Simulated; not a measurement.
Rb2+, configuration [Ar] 3d10 4s1 4p5 5s1 (not the ground configuration). All-electron calculation, scalar-relativistic Kohn-Sham, Wu-Cohen GGA, spin-polarised, spherical densities, finite nucleus; open shells are filled with parallel spins first (spin-orbit coupling, left out, can overturn this in heavy ions); Fermi nuclear charge, rms radius 4.2036 fm. Program: a radial shooting solver on a logarithmic mesh with Libxc functionals.

Local quantities along the radius. ELF = 1/(1 + alpha^2) is the electron localisation function; alpha = (tau - tau_W)/tau_unif compares the Pauli kinetic energy density with that of the uniform gas (summed over spins); r v_xc is r times the local exchange-correlation potential of spin up (hartree bohr); s = |grad rho|/(2 (3 pi^2)^(1/3) rho^(4/3)) is the reduced gradient. tau is taken from the large components.

| r (bohr) | ELF | alpha | r v_xc | s |
|---|---|---|---|---|
| 0.001362 | 1.000 | 0.02015 | -0.08267 | 0.6062 |
| 0.001817 | 1.000 | 0.02014 | -0.09527 | 0.5522 |
| 0.002404 | 1.000 | 0.02064 | -0.1118 | 0.5152 |
| 0.003206 | 1.000 | 0.02181 | -0.1342 | 0.4902 |
| 0.004242 | 0.999 | 0.02382 | -0.1621 | 0.4767 |
| 0.005658 | 0.999 | 0.02722 | -0.1978 | 0.4730 |
| 0.007546 | 0.999 | 0.03287 | -0.2413 | 0.4795 |
| 0.009984 | 0.998 | 0.04220 | -0.2908 | 0.4966 |
| 0.01332 | 0.996 | 0.05958 | -0.3475 | 0.5272 |
| 0.01776 | 0.991 | 0.09424 | -0.4062 | 0.5743 |
| 0.0235 | 0.973 | 0.1681 | -0.4592 | 0.6379 |
| 0.03134 | 0.889 | 0.3527 | -0.5026 | 0.7138 |
| 0.04147 | 0.622 | 0.7799 | -0.5315 | 0.7491 |
| 0.05531 | 0.330 | 1.425 | -0.5557 | 0.6192 |
| 0.07378 | 0.359 | 1.337 | -0.6119 | 0.3609 |
| 0.09761 | 0.630 | 0.7665 | -0.7513 | 0.2947 |
| 0.1302 | 0.781 | 0.5289 | -0.8596 | 0.4118 |
| 0.1736 | 0.653 | 0.7297 | -0.8753 | 0.5808 |
| 0.2298 | 0.296 | 1.542 | -0.8385 | 0.5391 |
| 0.3064 | 0.389 | 1.254 | -0.9423 | 0.2270 |
| 0.4055 | 0.721 | 0.6223 | -1.139 | 0.2850 |
| 0.5408 | 0.764 | 0.5564 | -1.158 | 0.5227 |
| 0.7213 | 0.483 | 1.034 | -1.009 | 0.8245 |
| 0.9543 | 0.199 | 2.009 | -0.8772 | 0.7472 |
| 1.273 | 0.531 | 0.9389 | -0.9885 | 0.5153 |
| 1.684 | 0.701 | 0.6532 | -0.9719 | 0.8250 |
| 2.246 | 0.318 | 1.465 | -0.8102 | 1.322 |
| 2.996 | 0.258 | 1.694 | -0.7029 | 1.361 |
| 3.964 | 0.851 | 0.4182 | -0.6538 | 1.885 |
| 5.287 | 0.990 | 0.09988 | -0.4150 | 4.273 |
| 7.052 | 0.999 | 0.03220 | -0.3258 | 13.23 |
| 9.33 | 1.000 | 0.01590 | -0.1093 | 59.90 |

On this mesh the ELF has minima near r = 0.064, 0.27, 0.95, 2.6 bohr, which separate the shells, and maxima near 0.0016 (1.00), 0.13 (0.78), 0.47 (0.78), 1.7 (0.70).

The run behind this took 0.18 s of wall time on one thread of Arm Neoverse V2. The host was shared with other jobs, which can slow a run.
